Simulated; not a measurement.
Ac88+, 1 electrons, occupied as 1s1. Method: scalar-relativistic Kohn-Sham, XLYP, spin-polarised, spherical densities, point nucleus; open shells are filled with parallel spins first (spin-orbit coupling, left out, can overturn this in heavy ions); computed with a radial shooting solver on a logarithmic mesh with Libxc functionals.

Radial electron density D(r) = 4 pi r^2 rho(r):

r (bohr),D(r) (e/bohr)
0.0005648,3.636
0.0006069,4.026
0.0006522,4.455
0.0007065,4.983
0.0007593,5.507
0.000816,6.082
0.0008769,6.712
0.0009424,7.401
0.001013,8.155
0.001097,9.071
0.001179,9.974
0.001267,10.95
0.001362,12.02
0.001463,13.17
0.001572,14.40
0.001703,15.89
0.001831,17.33
0.001967,18.87
0.002114,20.51
0.002272,22.25
0.002442,24.08
0.002645,26.23
0.002842,28.25
0.003055,30.35
0.003283,32.51
0.003528,34.72
0.003821,37.21
0.004107,39.46
0.004413,41.68
0.004743,43.85
0.005097,45.93
0.005477,47.89
0.005934,49.86
0.006377,51.41
0.006853,52.70
0.007364,53.67
0.007914,54.30
0.008505,54.53
0.009213,54.29
0.009901,53.59
0.01064,52.41
0.01143,50.77
0.01229,48.66
0.01331,45.80
0.01431,42.82
0.01537,39.50
0.01652,35.93
0.01775,32.19
0.01908,28.37
0.02067,24.15
0.02221,20.47
0.02387,17.01
0.02565,13.82
0.02757,10.97
0.02963,8.487
0.03209,6.181
0.03449,4.504
0.03706,3.179
0.03983,2.169
0.0428,1.426
0.046,0.9017
0.04983,0.5154
0.05355,0.2968
0.05755,0.1627

D(r) has 1 maximum, at r = 0.00857 bohr.

Run time: the calculation behind this took 0.04 s of wall time on one thread (processor not recorded).
